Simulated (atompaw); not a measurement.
**LDA (PW92) PAW (atompaw) dataset for Mg, scalar-relativistic all-electron reference.**

Mg (Z = 12), PAW, made with atompaw 4.2.0.5 (LDA (PW92), scalar-relativistic). Core [He], reference 2s2 2p6 3s2 3p0. Waves: 2s (bound): rc 1.10 bohr; 3s (bound): rc 1.15 bohr; 2p (bound): rc 0.70 bohr; 3p (bound, empty): rc 1.15 bohr. Local part: ultrasoft scheme with l = 2 at 0 Ry, radius 0.80 bohr. Core correction: smooth core density matched at 1.10 bohr. Augmentation charge: sinc compensation charge, radius 0.95 bohr; PAW radius 1.15 bohr; waves and projectors: custom rrkj vanderbiltortho.

What the tests gave:

```
Cutoffs needed                                           : 160 Ry and 300 Ry (the cutoffs (Ry, on a coarse ladder) from which the occupation-weighted sum of valence levels, in a spherical-Bessel basis at the reference potential, stays within 10 and 1 mRy of its value at 400 Ry)
Ghost test                                               : no extra level below or beside the all-electron valence levels (s, p, d, f tested) (spherical-Bessel basis up to 400 Ry, 20 bohr box)
Lowest eigenvalue of the overlap operator                : 0.06 (s channel)
Overlap eigenvalues printed by atompaw (projector basis) : 0.15, 2.2, 55.8, 5.41e+03
Share of each valence orbital outside the PAW sphere     : 2s 9 %, 3s 97 %, 2p 11 %, 3p 99 %
```

Generation and tests took about 2.5 s on one core of a shared server CPU.
